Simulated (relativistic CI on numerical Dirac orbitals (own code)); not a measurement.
Method of calculation: Dirac-Coulomb-Breit CI, orbitals from a KLI potential per configuration, model QED, unscaled Slater integrals (own radial code, finite nucleus).

The strongest absorption lines from the ground level of an ion, among the configurations computed and to levels below about 1490 eV (vacuum wavelength in Å, gf): 18.620 (5.5), 18.702 (2.2), 18.781 (1.2), 19.468 (3.4), 20.242 (0.54), 23.829 (2.7), 23.858 (1.1), 24.326 (1.3).

**Question.** Which ion is it?
A. Ts LXXIII
B. Db LIX
C. Ts LXXI
D. Rg LXV

**Answer.** C. Ts LXXI has 47 electrons and the ground level 4s2 4p6 4d10 4f 2F°_5/2; the strongest line goes to 4s2 4p6 4d9 4f2 2F_5/2. The pattern of lines fixes the number of electrons, and along that sequence the line energies rise steadily with the charge (about as its square where n changes within one kind of shell, about linearly where n is kept but much faster in heavy ions where fine structure, which grows about as Z⁴, sets the gap, and irregularly where shells cross), which fixes Z. Configurations outside the model, such as inner-shell arrays, can give stronger lines. At this charge energies of transitions that change n are usually good to better than 1 %, and those within a shell (Δn = 0) to a few per cent.

LS names give the leading component of a level, which can be under half, so a name can repeat, a term be missing and a line seem to break the LS rules.

Run time: the run behind this needed 1.2 s (wall time) on one thread (processor not recorded).
